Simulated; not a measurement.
Values are calculated unless marked as measured or tabulated.
All-electron atom: No20+ in [Hg] 5f2 (the NIST ground configuration). Code: a radial shooting solver on a logarithmic mesh with Libxc functionals. Model: Dirac Kohn-Sham, BLYP, spin-unpolarised, spherical densities, finite nucleus; open shells fill j = l - 1/2 first; Fermi nuclear charge, rms radius 5.9 fm (estimated from 0.836 A^(1/3) + 0.57 fm).

Normalised radial functions P(r) = r R(r) (large component), r in bohr:

| r | 5d3/2 | 6s1/2 | 6p1/2 |
|---|---|---|---|
| 0.001983 | 0.0007 | 0.1731 | 0.0526 |
| 0.003006 | 0.0016 | 0.1955 | 0.0763 |
| 0.004557 | 0.0042 | 0.1987 | 0.1113 |
| 0.006963 | 0.0111 | 0.1615 | 0.1620 |
| 0.01056 | 0.0285 | 0.0630 | 0.2239 |
| 0.016 | 0.0713 | -0.0989 | 0.2778 |
| 0.02426 | 0.1665 | -0.2603 | 0.2685 |
| 0.03677 | 0.3418 | -0.2594 | 0.1121 |
| 0.05574 | 0.5589 | 0.0437 | -0.1997 |
| 0.08517 | 0.5813 | 0.3976 | -0.3884 |
| 0.1291 | 0.0492 | 0.1101 | -0.0066 |
| 0.1957 | -0.7581 | -0.5360 | 0.5299 |
| 0.2967 | -0.5405 | -0.0154 | -0.0024 |
| 0.4497 | 0.8862 | 0.7828 | -0.7618 |
| 0.6872 | 1.4249 | -0.4305 | 0.3084 |
| 1.042 | 0.5972 | -1.2524 | 1.2376 |
| 1.579 | 0.0667 | -0.4270 | 0.5045 |
| 2.394 | 0.0012 | -0.0240 | 0.0360 |

5d3/2: eigenvalue -586.82 eV, 2 radial nodes at r = 0.132, 0.353 bohr, <r> = 0.657 bohr, 90 % of the charge inside 0.939 bohr. 6s1/2: eigenvalue -439.13 eV, 5 radial nodes at r = 0.0126, 0.0534, 0.138, 0.298, 0.619 bohr, <r> = 0.992 bohr, 90 % of the charge inside 1.37 bohr. 6p1/2 (empty): eigenvalue -404.49 eV, 4 radial nodes at r = 0.0434, 0.130, 0.296, 0.634 bohr, <r> = 1.03 bohr, 90 % of the charge inside 1.43 bohr.

Run time: the calculation behind this took 0.19 s of wall time on one thread (processor not recorded).
